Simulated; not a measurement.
Input (PBE0/def2-QZVPP): A basis named .json is the Basis Set Exchange file of that set.

Input:
```yaml
crystal:
  periodic: [false, false, false]
  atoms:
    - {symbol: Na, position_ang: [-0.00000000, -0.00000000, -1.06477101]}
    - {symbol: O, position_ang: [0.00000000, 0.00000000, 1.19274953]}
    - {symbol: H, position_ang: [0.00000000, 0.00000000, 2.17048488]}
basis:
  gaussian:
    orbitals: def2-QZVPP.json
hamiltonian:
  xc: {name: PBE0}
total_charge: 1
magnetization: {spin_polarized: true, initial_magnetization: 1}
```

Output:

```
WARN dft: RAYON_NUM_THREADS=1 ignored (pool sized by the plan → 1); use --threads N
Functional definition: PBE0
integrals: 0.04 GiB planned
587 factors; their error is unknown
mean field: 0.48 GiB planned
mean field evaluation 1: about -6458.3536 eV, gradient 5.7e1 eV
mean field evaluation 2: about -6450.6699 eV, gradient 6.9e1 eV
mean field evaluation 4: about -6468.3039 eV, gradient 3.3e-1 eV
mean field evaluation 8: about -6468.3320 eV, gradient 1.1e-1 eV
mean field evaluation 16: about -6468.3320 eV, gradient 2.8e-5 eV
mean field -6468.33202280 eV, -237.7068174449 hartree, gradient 2.8e-5 eV, S^2 0.752907; 0 other end points of the search recorded, 0 dependent functions left out
reference -6468.33204180 eV, -237.7068181431 hartree; 10, 9 occupied and 135, 136 virtual orbitals, 587 factors
Total energy: -6468.33204180 eV, -237.7068181431 hartree
```
